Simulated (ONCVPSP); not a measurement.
## Cutoff test, einsteinium (Es), ONCV

```
Element                 : Es
Generator               : ONCVPSP 4.0.1
Type                    : optimised norm-conserving Vanderbilt (ONCV)
Functional              : PBEsol
Relativity              : scalar-relativistic
Frozen core             : [Xe] 4f14 5d10
Valence charge          : 21
Reference configuration : 5f11 6s2 6p6 7s1.5 7p0.5
Partial waves           : 6s+7s: rc 2.50 bohr, ncon 4, nbas 9, qcut 5.6 1/bohr, 2 projectors; 6p+7p: rc 2.85 bohr, ncon 4, nbas 7, qcut 6.1 1/bohr, 2 projectors; d scattering state at 0.03 Ha: rc 2.80 bohr, ncon 4, nbas 7, qcut 3.6 1/bohr, 1 projector; 5f: rc 1.20 bohr, ncon 4, nbas 9, qcut 14.5 1/bohr, 2 projectors, debl 2.2 Ha
Local potential         : polynomial inside 0.80 bohr (lpopt 5, dvloc0 4 Ha)
Core correction         : polynomial model core, fcfact 0.2
```

In the d channel the program set the typed energies aside and used 0.050 Ha.

Problem. For each optimised wave give the share of its norm inside rc, the residual kinetic energy above qcut (Ha) and the cutoffs (Ha) for errors of 10, 1, 0.1 and 0.01 mHa per electron.

Solution.

```
         wave  norm inside rc  residual KE  10 mHa  1 mHa  0.1 mHa  0.01 mHa
           6s           0.991      7.1e-08     3.4    8.2     10.8      12.6
           7s           0.144      4.2e-07     2.8    8.4     11.2      13.2
           6p           0.967      8.1e-09     5.0    6.5      7.8      11.2
           7p           0.039      1.5e-09     2.9    4.7      6.1      10.4
d projector 1           0.084      6.2e-05     2.8    4.7      6.3      13.0
           5f           0.632      6.7e-07    63.9   77.0     87.4      95.3
f projector 2           0.128      5.9e-07    60.7   75.4     87.0      95.8
```

The occupied waves need 77 Ha and 87 Ha for 1 and 0.1 mHa. Note: ghosts flagged at negative energy: s at -534.9 eV, p at -289.1 eV, d at -129.1 eV; GHOST(+) flagged for s at 64.6 eV. A true bound ghost makes a file unfit for plane-wave use.

Run time: the ONCVPSP run behind this needed 8.9 s of wall time on one thread (processor not recorded).
